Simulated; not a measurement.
Reaction (ligand exchange at a B–C bond): `B/C=C/B` + `F[SiH2][SeH]` → `B[Se][SiH2]F` + `BC=C`

Calculated with an electronic-structure code (gas phase, PBE0-D4/def2-TZVP geometries, no zero-point term in ΔE). CBS: MP2 limit from def2 TZ/QZ plus the TZ coupled-cluster correction, frozen cores. DFT in def2-TZVPP. B3LYP here is the variant with VWN-RPA as its local correlation; programs differ in this. For Se outer-core shells are correlated without core-valence functions, which leaves a few kJ/mol of doubt a bond. Scalar relativity is left out up to krypton. One conformer a species, not always the lowest.

CCSD(T)/CBS gives -0.79 eV.

**Question.** Another level gave -0.77 eV. Which?
A. HF/def2-TZVPP
B. MP2/def2-TZVPP
C. r2SCAN-D4/def2-TZVPP
D. B3LYP/def2-TZVPP

**Answer.** C. r2SCAN-D4 -0.77, HF/def2-TZVPP -0.65, B3LYP -0.70, MP2/def2-TZVPP -0.82 eV.

Largest T1 diagnostic among the species: 0.013.

In def2-TZVPP, CCSD(T) changes the Hartree–Fock value by −0.13 eV (the triples alone add −0.03 eV) and MP2 changes it by −0.17 eV.

CCSD(T)/CBS has its own doubt, a few kJ/mol and more with outer-core shells, so smaller differences from it don't rank the levels.

Wall times of runs on species here (6 to 10 atoms): PBE0-D4/def2-TZVPP single point (4 runs), 1.2 to 4.2 s each on 2 to 4 threads; PBE0-D4/def2-TZVP vibrational analysis (3 runs), 58 s to 2 min each on 2 threads. They ran on Arm Neoverse V1 or Intel Xeon Platinum 8581C (where recorded). Some hosts were shared, and the program was a development build.
